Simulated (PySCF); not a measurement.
Constitutional and geometric isomers with formula C3H6S. Isolated molecules, 0 K electronic values unless said otherwise. One relaxed conformer stands for each flexible species; it need not be the lowest. Strings in code marks are SMILES.

The HOMO–LUMO gap from two functionals at the same geometries (PBE0-D3(BJ)/def2-TZVP), both in PySCF: PBE-D3(BJ)/def2-TZVP and ωB97X-D3(BJ)/def2-TZVP. 

```csv
species,PBE-D3(BJ)/def2-TZVP (eV),ωB97X-D3(BJ)/def2-TZVP (eV)
`SC1CC1` (H–S–C–C torsion 37°),4.78,11.48
"`C(CS)=C` (C–C–C–S torsion -119°, C–C–S–H torsion 57°)",4.49,11.37
`CC(C)=S`,2.25,8.99
`C/C=C/S` (C–C–S–H torsion 0°),4.45,10.95
`C(=C)(C)S` (C–C–S–H torsion 0°),4.56,11.10
`C1CCS1`,4.20,11.03
```

Over these rows, drawn at random from the members with no instability flagged (it was tested for open shells, ions and some series alone), PBE minus ωB97X-D3(BJ): mean -6.70 eV, from -6.88 eV to -6.50 eV.
